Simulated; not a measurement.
Reaction (ligand exchange at the Si–N bond): `OC(F)=C=N[SiH3]` + `CN[SiH2]F` → `CN([SiH3])[SiH2]F` + `N=C=C(O)F`

Computed with an electronic-structure code on PBE0-D4/def2-TZVP structures; ΔE is electronic, products minus reactants. CCSD(T)/CBS adds triple-zeta CCSD(T) − MP2 to the extrapolated MP2 energy (def2 sets, frozen cores). DFT in def2-TZVPP. B3LYP here is the variant with VWN-RPA as its local correlation; programs differ in this. One conformer a species, not always the lowest.

```csv
level,ΔE (kJ/mol),difference from CCSD(T)/CBS
PBE-D4,0.1,2.6
PBE0-D4,-0.1,2.4
B3LYP-D4,1.9,4.4
ωB97M-V,-1.8,0.7
B2PLYP,5.3,7.8
PBE,4.6,7.1
PBE0,3.9,6.4
HF/CBS(def2),10.8,13.3
MP2/CBS(def2),1.1,3.6
CCSD/CBS(def2),-0.9,1.6
CCSD(T)/CBS,-2.5,0
```

Largest T1 diagnostic among the species: 0.014.

The D4 term adds −7.4 kJ/mol with B3LYP and −4.0 kJ/mol with PBE0; it sums over pairs of atoms, weighted by their polarisabilities, and B3LYP, whose exchange is more repulsive, gets the larger term. In def2-TZVPP, CCSD(T) changes the Hartree–Fock value by −14.6 kJ/mol (the triples alone add −1.6 kJ/mol) and MP2 changes it by −11.1 kJ/mol.

CCSD(T)/CBS has its own doubt, a few kJ/mol and more with outer-core shells, so smaller differences from it don't rank the levels.

Wall times of runs on species here (7 to 13 atoms): PBE-D4/def2-TZVPP single point (4 runs), 2 to 3.2 s each on 2 to 4 threads; PBE0-D4/def2-TZVP vibrational analysis (2 runs), 87 s to 3.2 min each on 2 threads. They ran on various AMD EPYC, Arm Neoverse and Intel Xeon processors. The hosts were shared with other jobs. The program was a development build.
